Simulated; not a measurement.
The numbers below are computed, except where a source is named.
The uranium ion U2+, 90 electrons, occupied as [Rn] 5f4.

Code: a radial shooting solver on a logarithmic mesh with Libxc functionals. Model: scalar-relativistic Kohn-Sham, LDA (Slater exchange, VWN5 correlation), spin-polarised, spherical densities, point nucleus; open shells are filled with parallel spins first (spin-orbit coupling, left out, can overturn this in heavy ions).

Energy parts (Ry):
| part | energy |
|---|---|
| total | -55929.0955 |
| kinetic | 65846.6995 |
| electron-nucleus | -141622.8543 |
| Hartree | 20763.1545 |
| exchange-correlation | -916.0953 |

Orbitals (lengths in bohr, moments of r in powers of bohr; r(90%) holds 90 % of the orbital's charge):
orbital  occ.  eigenvalue (Ry)      <r^2>  r(90%)
1s down     1        -8528.311  0.0002615  0.0253
1s up       1        -8528.311  0.0002615  0.0253
2s up       1        -1595.180   0.003909  0.0895
2s down     1        -1595.179   0.003909  0.0895
2p up       3        -1324.973   0.003498  0.0874
2p down     3        -1324.973   0.003498  0.0874
3s up       1        -403.1902    0.02505   0.217
3s down     1        -403.1678    0.02505   0.217
3p up       3        -328.2336    0.02688   0.228
3p down     3        -328.2105    0.02688   0.228
3d up       5        -263.3404    0.02237   0.214
3d down     5        -263.3220    0.02237   0.214
4s up       1        -103.1467     0.1157   0.458
4s down     1        -103.1297     0.1157   0.458
4p up       3        -78.67150     0.1353   0.498
4p down     3        -78.65589     0.1353   0.498
4d up       5        -54.10527     0.1476   0.530
4d down     5        -54.08828     0.1476   0.530
4f up       7        -28.04681     0.1474   0.550
4f down     7        -28.02276     0.1473   0.550
5s up       1        -23.47245     0.4975   0.942
5s down     1        -23.39261     0.4961   0.940
5p up       3        -15.90406     0.6356    1.07
5p down     3        -15.80019     0.6332    1.07
5d up       5         -7.98315     0.8947    1.29
5d down     5         -7.85281     0.8906    1.29
6s up       1         -4.34958      2.448    2.10
6s down     1         -4.20363      2.472    2.12
6p up       3         -2.56536      3.766    2.64
6p down     3         -2.44636      3.851    2.68
7s up       0         -1.06609      13.78    4.99
5f up       4         -1.04991      2.890    2.51
7s down     0         -1.02242      14.34    5.10
6d up       0         -0.99554      8.965    4.18
6d down     0         -0.92974      9.554    4.33
5f down     0         -0.91476      3.141    2.64

The highest occupied level is 5f up at -14.285 eV. The configuration is held as typed, so some empty levels lie below it. For comparison, the ionisation energy in NIST's Atomic Spectra Database is 19.8 eV (measured). In exact Kohn-Sham theory the highest level is minus the ionisation energy, but local and semilocal functionals leave it too shallow, through self-interaction and a potential that decays too fast; potentials with the right tail come closer. Summed over all electrons, <r^2> = 58.10 bohr^2, which gives a Langevin (diamagnetic) susceptibility term of -46 x 10^-6 cm^3/mol. Spin moment in Bohr magnetons: 4. The density falls to 0.001 e/bohr^3 at r = 3.83 bohr.

Time and hardware: the calculation behind this took 0.41 s (wall time) on one thread (processor not recorded).
